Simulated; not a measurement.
Relaxation of a periodic cell of 63 atoms, GaSi62 (host Si, host structure diamond, dopant Ga, one Si atom removed), cell charge -1, to a largest force component of 0.03 eV/Å in at most 60 steps.

The calculation used an electronic-structure code, DFT PBEsol, scalar-relativistic, plane waves, PAW. Settings: PAW set soft_1, cutoff 420 eV, k mesh 1x1x1, gaussian smearing 0.05 eV, no spin polarisation.

```xyz
63
Lattice="10.8600 0.0000 0.0000 0.0000 10.8600 0.0000 0.0000 0.0000 10.8600" Properties=species:S:1:pos:R:3
Si 5.430 0.000 0.000
Si 6.787 1.357 1.357
Si 8.145 2.715 0.000
Si 9.502 4.072 1.357
Si 8.145 0.000 2.715
Si 9.502 1.357 4.072
Si 0.000 0.000 0.000
Si 1.357 1.357 1.357
Si 2.715 2.715 0.000
Si 4.072 4.072 1.357
Si 5.430 5.430 0.000
Si 6.787 6.787 1.357
Si 8.145 8.145 0.000
Si 9.502 9.502 1.357
Si 2.715 0.000 2.715
Ga 2.715 2.715 5.430
Si 5.430 2.715 2.715
Si 6.787 4.072 4.072
Si 8.145 5.430 2.715
Si 9.502 6.787 4.072
Si 5.430 0.000 5.430
Si 6.787 1.357 6.787
Si 8.145 2.715 5.430
Si 9.502 4.072 6.787
Si 8.145 0.000 8.145
Si 9.502 1.357 9.502
Si 0.000 5.430 0.000
Si 1.357 6.787 1.357
Si 2.715 8.145 0.000
Si 4.072 9.502 1.357
Si 0.000 2.715 2.715
Si 1.357 4.072 4.072
Si 2.715 5.430 2.715
Si 4.072 6.787 4.072
Si 5.430 8.145 2.715
Si 6.787 9.502 4.072
Si 0.000 0.000 5.430
Si 1.357 1.357 6.787
Si 4.072 4.072 6.787
Si 5.430 5.430 5.430
Si 6.787 6.787 6.787
Si 8.145 8.145 5.430
Si 9.502 9.502 6.787
Si 2.715 0.000 8.145
Si 4.072 1.357 9.502
Si 5.430 2.715 8.145
Si 6.787 4.072 9.502
Si 8.145 5.430 8.145
Si 9.502 6.787 9.502
Si 0.000 8.145 2.715
Si 1.357 9.502 4.072
Si 0.000 5.430 5.430
Si 1.357 6.787 6.787
Si 2.715 8.145 5.430
Si 4.072 9.502 6.787
Si 0.000 2.715 8.145
Si 1.357 4.072 9.502
Si 2.715 5.430 8.145
Si 4.072 6.787 9.502
Si 5.430 8.145 8.145
Si 6.787 9.502 9.502
Si 0.000 8.145 8.145
Si 1.357 9.502 9.502
```

Problem. Where does it end, and by what steps?

Solution. It converged. Limits of this set-up: coarse k mesh, PAW files made for another functional, no spin, though dangling bonds at a vacancy may carry it, a typed lattice constant that wasn't relaxed here, charged cell in a uniform background, uncorrected. After 3 steps the energy has fallen by 0.152 eV; Si15 moved furthest, 0.09 Å.

```json
{"step": "0", "energy less start (eV)": "0.0000", "largest force component (eV/Å)": "0.663", "accepted": "yes"}
{"step": "1", "energy less start (eV)": "-0.1350", "largest force component (eV/Å)": "0.111", "accepted": "yes"}
{"step": "2", "energy less start (eV)": "-0.1500", "largest force component (eV/Å)": "0.034", "accepted": "yes"}
{"step": "3", "energy less start (eV)": "-0.1523", "largest force component (eV/Å)": "0.023", "accepted": "yes"}
```

```xyz
63
Lattice="10.8600 0.0000 0.0000 0.0000 10.8600 0.0000 0.0000 0.0000 10.8600" Properties=species:S:1:pos:R:3
Si 5.420 0.010 0.022
Si 6.751 1.381 1.394
Si 8.154 2.692 -0.009
Si 9.477 4.071 1.334
Si 8.123 0.010 2.725
Si 9.495 1.358 4.073
Si 0.007 -0.017 0.016
Si 1.365 1.380 1.377
Si 2.722 2.708 -0.002
Si 4.050 4.065 1.377
Si 5.447 5.423 0.016
Si 6.781 6.812 1.364
Si 8.158 8.132 -0.013
Si 9.478 9.509 1.364
Si 2.740 0.062 2.777
Ga 2.728 2.702 5.417
Si 5.368 2.690 2.777
Si 6.769 4.065 4.095
Si 8.129 5.423 2.698
Si 9.514 6.776 4.058
Si 5.368 0.062 5.405
Si 6.769 1.380 6.780
Si 8.147 2.708 5.423
Si 9.511 4.059 6.774
Si 8.129 -0.017 8.138
Si 9.514 1.343 9.491
Si 0.007 5.423 -0.012
Si 1.359 6.813 1.334
Si 2.738 8.136 -0.009
Si 4.049 9.539 1.394
Si -0.031 2.722 2.692
Si 1.369 4.061 3.990
Si 2.708 5.461 2.692
Si 4.072 6.795 4.073
Si 5.420 8.167 2.725
Si 6.751 9.539 4.096
Si -0.031 -0.023 5.437
Si 1.369 1.275 6.776
Si 4.155 4.061 6.776
Si 5.453 5.461 5.437
Si 6.811 6.813 6.786
Si 8.154 8.136 5.407
Si 9.477 9.479 6.786
Si 2.708 -0.023 8.176
Si 4.072 1.358 9.510
Si 5.453 2.722 8.176
Si 6.811 4.071 9.528
Si 8.157 5.423 8.138
Si 9.510 6.780 9.495
Si 0.007 8.161 2.698
Si 1.365 9.521 4.095
Si 0.029 5.401 5.414
Si 1.371 6.779 6.774
Si 2.722 8.143 5.423
Si 4.050 9.521 6.780
Si 0.029 2.699 8.116
Si 1.371 4.059 9.494
Si 2.731 5.401 8.116
Si 4.087 6.776 9.491
Si 5.447 8.161 8.138
Si 6.781 9.509 9.527
Si 0.007 8.133 8.138
Si 1.359 9.479 9.528
```

Whether the end is a true minimum wasn't checked by a vibrational analysis.

Time of the run: 29 s on 4 threads of Arm Neoverse V1 (shared host), peak memory 1.1 GiB.
